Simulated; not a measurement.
A set of 12 reactions (atomization), with CCSD(T)/CBS values in kJ/mol:

```tsv
reaction	ΔE
`C[Si@@H](Cl)S[Si@@H](F)Cl` → C• + 2 Cl• + F• + 5 H• + S• + 2 Si•	4332.4
`C[S][GeH2][SiH3]` → C• + Ge• + 8 H• + S• + Si•	3704.9
`[CH3][Ge]([OH])[Cl]`• → C• + Cl• + Ge• + 4 H• + O•	2728.1
`F[SiH]1C[SiH2]O1` → C• + F• + 5 H• + O• + 2 Si•	3907.2
`[SiH3]B[CH2][SnH3]` → B• + C• + 9 H• + Si• + Sn•	3976.1
`[OH][Ga]1[CH2][S]1` → C• + Ga• + 3 H• + O• + S•	2347.7
`C#CC[SiH](F)Cl` → 3 C• + Cl• + F• + 4 H• + Si•	4147.5
`OB(O)[SiH3]` → B• + 5 H• + 2 O• + Si•	3301.8
`[OH2+][GaH3-]` → Ga• + 5 H• + O•	1875.8
`O=CF` → C• + F• + H• + O•	1682.6
`O[B](F)[AlH][F]` → Al• + B• + 2 F• + 2 H• + O•	2781.4
`[OH][Ga]([SH])[SiH2]F` → F• + Ga• + 4 H• + O• + S• + Si•	2928.1
```

Computed with an electronic-structure code on PBE0-D4/def2-TZVP structures; ΔE is electronic, products minus reactants. CCSD(T)/CBS adds triple-zeta CCSD(T) − MP2 to the extrapolated MP2 energy (def2 sets, frozen cores). Small cases extrapolate CCSD(T) itself. Functionals use def2-TZVPP. B3LYP here is the variant with VWN-RPA as its local correlation; programs differ in this. Open shells (•) are unrestricted, without spin–orbit coupling. Spin–orbit coupling would lower the free atoms: a little for Al, B, C, Cl, F, O, S, Si; clearly for Ga, Ge; strongly for Sn. Elements past krypton have def2 core potentials. For Ga, Ge, Sn outer-core shells are correlated without core-valence functions, so the limit isn't a true one: a few kJ/mol of doubt a bond, and 10 to 20 or more in all where bonds break to atoms. Scalar relativity is left out up to krypton. Each species was taken in one conformer, which may not be the lowest.

**Question.** Give the mean, mean absolute and largest difference (level minus CCSD(T)/CBS, kJ/mol) for: PBE0-D4, ωB97X-V, ωB97M-V, B2PLYP, PBE, r2SCAN, B3LYP, HF/def2-TZVPP, MP2/def2-TZVPP, SCS-MP2/def2-TZVPP, CCSD(T)/def2-TZVPP, HF/def2-QZVPP, HF/CBS(def2), CCSD/CBS(def2). (Estimate.)

**Answer.** Computed: 
| level | mean | mean absolute | largest |
| --- | --- | --- | --- |
| PBE0-D4 | -26.3 | 29.4 | -62.0 |
| ωB97X-V | 3.4 | 8.6 | 18.7 |
| ωB97M-V | -3.2 | 10.4 | -24.4 |
| B2PLYP | -51.1 | 51.1 | -92.6 |
| PBE | 7.1 | 39.9 | 90.1 |
| r2SCAN | -0.6 | 10.2 | -20.6 |
| B3LYP | -60.0 | 60.0 | -124.4 |
| HF/def2-TZVPP | -853.4 | 853.4 | -1093.0 |
| MP2/def2-TZVPP | -24.7 | 38.7 | -119.1 |
| SCS-MP2/def2-TZVPP | -48.0 | 48.0 | -91.1 |
| CCSD(T)/def2-TZVPP | -83.6 | 83.6 | -138.1 |
| HF/def2-QZVPP | -848.3 | 848.3 | -1084.8 |
| HF/CBS(def2) | -847.5 | 847.5 | -1083.6 |
| CCSD/CBS(def2) | -48.4 | 48.4 | -71.3 |

The largest T1 diagnostic in the set is 0.018, for Al• (customary mark 0.045).

CCSD(T)/CBS is a level of theory with its own doubt, and the functionals carry their triple-zeta basis error, so these figures describe this set and don't rank the functionals.

Wall-clock times of runs on species here (4 to 13 atoms): PBE0-D4/def2-TZVPP single point (12 runs), 0.4 to 4.6 s each on 2 to 4 threads, plus one NVIDIA H100 GPU for one of the runs; B97M-V/def2-TZVPP single point (8 runs), 1.4 to 14 s each on 2 to 4 threads; wB97M-V/def2-TZVPP single point (12 runs), 1.6 to 14 s each on 2 to 4 threads, plus one NVIDIA H100 GPU for one of the runs; CCSD(T)/def2-QZVPP single point (2 runs), 12 to 37 s each on 2 to 4 threads, plus one NVIDIA H100 GPU for one of the runs; PBE0-D4/def2-TZVP relaxation (12 runs), 3.7 s to 3 min each on 2 to 4 threads, plus one NVIDIA H100 GPU for one of the runs; PBE0-D4/def2-TZVP vibrational analysis (8 runs), 5.5 s to 3.9 min each on 2 to 4 threads. They ran on various AMD EPYC, Arm Neoverse and Intel Xeon processors (where recorded). Some hosts and some GPUs were shared, and the program was a development build.
